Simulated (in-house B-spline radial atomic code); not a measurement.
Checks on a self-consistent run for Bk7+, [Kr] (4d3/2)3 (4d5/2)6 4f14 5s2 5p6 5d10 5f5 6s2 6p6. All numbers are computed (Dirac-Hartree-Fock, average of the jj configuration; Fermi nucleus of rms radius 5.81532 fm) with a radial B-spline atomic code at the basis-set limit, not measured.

```json
{"orbital": "1s1/2", "q": "2", "ε (Eh)": "-4876.69881", "<1/r>": "135.014", "<r²>": "0.000224829", "small-component weight": "0.1442"}
{"orbital": "2s1/2", "q": "2", "ε (Eh)": "-941.29482", "<1/r>": "34.5702", "<r²>": "0.00327925", "small-component weight": "0.034378"}
{"orbital": "2p1/2", "q": "2", "ε (Eh)": "-908.60619", "<1/r>": "34.5221", "<r²>": "0.00223534", "small-component weight": "0.034549"}
{"orbital": "2p3/2", "q": "4", "ε (Eh)": "-724.85073", "<1/r>": "24.2259", "<r²>": "0.00339111", "small-component weight": "0.028554"}
{"orbital": "3s1/2", "q": "2", "ε (Eh)": "-248.76852", "<1/r>": "12.5119", "<r²>": "0.0212178", "small-component weight": "0.011915"}
{"orbital": "3p1/2", "q": "2", "ε (Eh)": "-233.87645", "<1/r>": "12.4129", "<r²>": "0.0189792", "small-component weight": "0.011873"}
{"orbital": "3p3/2", "q": "4", "ε (Eh)": "-190.52187", "<1/r>": "9.6928", "<r²>": "0.0249932", "small-component weight": "0.010127"}
{"orbital": "3d3/2", "q": "4", "ε (Eh)": "-167.34127", "<1/r>": "9.56688", "<r²>": "0.018724", "small-component weight": "0.0099648"}
{"orbital": "3d5/2", "q": "6", "ε (Eh)": "-158.95788", "<1/r>": "9.05719", "<r²>": "0.0202587", "small-component weight": "0.009556"}
{"orbital": "4s1/2", "q": "2", "ε (Eh)": "-70.57062", "<1/r>": "5.37112", "<r²>": "0.0968213", "small-component weight": "0.0044137"}
{"orbital": "4p1/2", "q": "2", "ε (Eh)": "-63.53198", "<1/r>": "5.26197", "<r²>": "0.0959429", "small-component weight": "0.0043154"}
{"orbital": "4p3/2", "q": "4", "ε (Eh)": "-51.91397", "<1/r>": "4.35709", "<r²>": "0.120977", "small-component weight": "0.0036908"}
{"orbital": "4d3/2", "q": "3", "ε (Eh)": "-41.05335", "<1/r>": "4.16451", "<r²>": "0.120018", "small-component weight": "0.0034472"}
{"orbital": "4d5/2", "q": "6", "ε (Eh)": "-38.93260", "<1/r>": "3.99676", "<r²>": "0.12625", "small-component weight": "0.00331"}
{"orbital": "4f5/2", "q": "6", "ε (Eh)": "-24.49948", "<1/r>": "3.74181", "<r²>": "0.115755", "small-component weight": "0.0029495"}
{"orbital": "4f7/2", "q": "8", "ε (Eh)": "-24.05850", "<1/r>": "3.67313", "<r²>": "0.119286", "small-component weight": "0.0028831"}
{"orbital": "5s1/2", "q": "2", "ε (Eh)": "-19.82905", "<1/r>": "2.41911", "<r²>": "0.399965", "small-component weight": "0.0014844"}
{"orbital": "5p1/2", "q": "2", "ε (Eh)": "-16.91747", "<1/r>": "2.31155", "<r²>": "0.427915", "small-component weight": "0.00139"}
{"orbital": "5p3/2", "q": "4", "ε (Eh)": "-13.89129", "<1/r>": "1.98113", "<r²>": "0.533343", "small-component weight": "0.0011722"}
{"orbital": "5d3/2", "q": "4", "ε (Eh)": "-9.45493", "<1/r>": "1.78951", "<r²>": "0.641652", "small-component weight": "0.00099948"}
{"orbital": "5d5/2", "q": "6", "ε (Eh)": "-8.99947", "<1/r>": "1.70464", "<r²>": "0.683097", "small-component weight": "0.000921"}
{"orbital": "5f5/2", "q": "2.1429", "ε (Eh)": "-4.23807", "<1/r>": "1.32571", "<r²>": "1.09654", "small-component weight": "0.00058946"}
{"orbital": "5f7/2", "q": "2.8571", "ε (Eh)": "-4.16686", "<1/r>": "1.30212", "<r²>": "1.13122", "small-component weight": "0.00057225"}
{"orbital": "6s1/2", "q": "2", "ε (Eh)": "-5.94356", "<1/r>": "1.0845", "<r²>": "1.7203", "small-component weight": "0.00042091"}
{"orbital": "6p1/2", "q": "2", "ε (Eh)": "-4.87596", "<1/r>": "1.00564", "<r²>": "1.97475", "small-component weight": "0.0003729"}
{"orbital": "6p3/2", "q": "4", "ε (Eh)": "-4.19765", "<1/r>": "0.872374", "<r²>": "2.4717", "small-component weight": "0.0003012"}
```

Electron-electron repulsion V_ee = 10981.9671 hartree.

**Question.** What total energy follows from the eigenvalues?

**Answer.** The eigenvalues count the repulsion twice, so E = Σqε - V_ee = -21155.465 - 10981.967 = -32137.432 hartree; the run printed -32137.432.

**Question.** Does the Dirac virial theorem hold?

**Answer.** For a point nucleus E = -2c²Σq·w, with w the small-component weight. Here Σq·w = 0.85458 and c = 137.0360, so the ratio E/(-2c²Σq·w) is 1.001291; the finite nucleus accounts for the departure from 1.

**Question.** What diamagnetic shielding (Lamb formula) and susceptibility (Langevin formula) do the radii give?

**Answer.** σ = (α²/3)Σq<1/r> = 862.355/(3·137.036²) = 15307 ppm, and χ = -0.79199×10⁻⁶·Σq<r²> = -29.58×10⁻⁶ cm³/mol with Σq<r²> = 37.351 bohr². Both are non-relativistic formulas without the paramagnetism of open shells; for so heavy an element the full relativistic shielding is larger by tens of per cent and can be twice as large.

The calculation behind this took 1.7 s of wall time on one thread (processor not recorded).
